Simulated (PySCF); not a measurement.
## Fine-structure interval of Bk⁸⁴⁺ by level of theory

Bk⁸⁴⁺ [Ne] 3s2 3p1 [3p1/2^1, M_J = 1/2] → Bk⁸⁴⁺ [Ne] 3s2 3p1 [3p3/2^1, M_J = 3/2], as a difference of total energies. All numbers are calculated (PySCF 2.14, the two-component X2C-1e Hamiltonian, in an even-tempered Gaussian basis (17 s from 36 bohr⁻², ratio 2.4; 15 p from 47 bohr⁻², ratio 2.4; 4 d from 150 bohr⁻², ratio 2.6; 4 f from 230 bohr⁻², ratio 2.6)). Correlated levels: 1s2 frozen; the 50 highest virtual spinors dropped. "Screened" scales the spin-orbit matrix elements by Boettger's factors to mimic the two-electron term; Breit and QED terms are absent.

```tsv
method	fine-structure interval (cm⁻¹)
GHF (screened spin-orbit)	11263000
GMP2 (screened spin-orbit)	11253000
GHF (bare spin-orbit)	11558000
```
